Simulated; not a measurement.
The thorium ion Th3+, configuration [Rn] 5f1 (the NIST ground configuration).

Calculated with a radial shooting solver on a logarithmic mesh with Libxc functionals: Dirac Kohn-Sham, LDA (Slater exchange, Perdew-Wang correlation), spin-unpolarised, spherical densities, point nucleus; open shells fill j = l - 1/2 first.

Energy parts (eV):
total: -721692.58
kinetic: 875127.30
electron-nucleus: -1853287.37
Hartree: 268591.94
exchange-correlation: -12124.45

Orbitals (lengths in bohr, moments of r in powers of bohr):
orbital,occ.,eigenvalue (eV),<r>,<1/r>
1s1/2,2,-109753.2,0.01409,118.2
2s1/2,2,-20345.09,0.05845,29.73
2p1/2,2,-19606.04,0.04747,29.63
2p3/2,4,-16174.65,0.05743,22.21
3s1/2,2,-5110.481,0.1521,10.83
3p1/2,2,-4774.908,0.1431,10.73
3p3/2,4,-3989.070,0.1611,8.771
3d3/2,4,-3452.985,0.1390,8.677
3d5/2,6,-3291.691,0.1444,8.273
4s1/2,2,-1296.848,0.3317,4.638
4p1/2,2,-1146.915,0.3304,4.526
4p3/2,4,-944.1306,0.3667,3.848
4d3/2,4,-703.9331,0.3645,3.667
4d5/2,6,-666.4403,0.3755,3.525
4f5/2,6,-351.0098,0.3677,3.248
4f7/2,8,-341.4513,0.3732,3.195
5s1/2,2,-299.6384,0.6978,2.041
5p1/2,2,-242.4932,0.7287,1.927
5p3/2,4,-195.8020,0.8090,1.677
5d3/2,4,-112.4888,0.9169,1.449
5d5/2,6,-105.6719,0.9461,1.396
6s1/2,2,-65.1089,1.544,0.8594
6p1/2,2,-48.7811,1.722,0.7621
6p3/2,4,-40.9504,1.933,0.6659
5f5/2,1,-23.0661,1.566,0.8462
5f7/2,0,-22.4305,1.602,0.8264

The highest occupied level is 5f5/2 at -23.066 eV. Summed over all electrons, <r^2> = 52.25 bohr^2, which gives a Langevin (diamagnetic) susceptibility term of -41.4 x 10^-6 cm^3/mol.

Cost: the calculation behind this took 0.19 s of wall time on one thread (processor not recorded).
